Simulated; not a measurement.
Total energies of ZrMeF3 (CH3F3Zr) from the program at PBE0-D4/def2-TZVP, gas phase (1 Eh = 27.2114 eV = 2625.5 kJ/mol). The reference geometry is relaxed at PBE0-D4/def2-SVP.

```json
{"state": "charge 0 singlet", "geometry": "reference", "energy (Eh)": "-386.56126"}
{"state": "charge 1 doublet", "geometry": "reference", "energy (Eh)": "-386.16894"}
{"state": "free Zr atom (triplet)", "geometry": "–", "energy (Eh)": "-46.88229"}
{"state": "free C atom (triplet)", "geometry": "–", "energy (Eh)": "-37.80537"}
{"state": "free H atom (doublet)", "geometry": "–", "energy (Eh)": "-0.50104"}
{"state": "free F atom (doublet)", "geometry": "–", "energy (Eh)": "-99.67617"}
```

In the def2 sets Zr takes a core potential; there is no spin–orbit coupling.

Problem. Work out the vertical ionisation energy to the doublet.

Solution. E(charge 1 doublet) − E(charge 0 singlet) = -386.16894 − (-386.56126) = 0.39232 Eh = 10.68 eV. For comparison, −ε of the highest occupied level is 8.42 eV at this level, 2.26 eV less.

Problem. What is the binding energy per atom against free atoms?

Solution. Atoms: 1 × (-46.88229) + 1 × (-37.80537) + 3 × (-0.50104) + 3 × (-99.67617) = -385.21929 Eh. Binding: -385.21929 − (-386.56126) = 1.34197 Eh = 36.52 eV, or 4.56 eV for each of 8 atoms (no zero-point energy, no counterpoise term).

Time and hardware: of two timed runs behind this (PBE0-D4/def2-TZVP single point; inputs of 8 atoms), the shorter took 1.7 s of wall time and the longer 3.4 s, on 4 threads of Arm Neoverse V2. Launch command: `dft run in.yaml --threads 4 --pin off --events-out ev --progress --plain --max-ram 3916MiB`. The hosts were shared, so the times are rough. The program was a development build.
